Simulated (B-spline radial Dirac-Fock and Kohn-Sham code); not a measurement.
# Two-hole binding energies of Pa⁷⁵⁺

System: protactinium as Pa⁷⁵⁺, configuration [Ne] 3s2 3p4.

These are calculated numbers from a radial B-spline solver; the model is multi-electron Dirac-Fock with separately optimised hole states, Breit and Lamb-shift corrections added in first order. U is the two-hole binding energy less the two single-hole energies, the effective repulsion of the holes after relaxation. Each two-hole energy is an average over J within one jj subconfiguration.

| holes | E(a) (eV) | E(b) (eV) | E(ab) (eV) | U (eV) |
| --- | --- | --- | --- | --- |
| 1s⁻² | 119482.8 | 119482.8 | 241082.8 | 2117.1 |
| 1s⁻¹ 2p1/2⁻¹ | 119482.8 | 26979.1 | 147200.0 | 738.1 |
| 2s⁻² | 27707.9 | 27707.9 | 55842.4 | 426.7 |
| 2s⁻¹ 2p1/2⁻¹ | 27707.9 | 26979.1 | ? | ? |
| 2p1/2⁻² | 26979.1 | 26979.1 | 54494.4 | 536.1 |
| 2p1/2⁻¹ 3s⁻¹ | 26979.1 | 11037.1 | 38242.6 | 226.4 |

Task: Give the missing two-hole energy and U.

Result: E(ab) = 55106.2 eV and U = 419.2 eV.
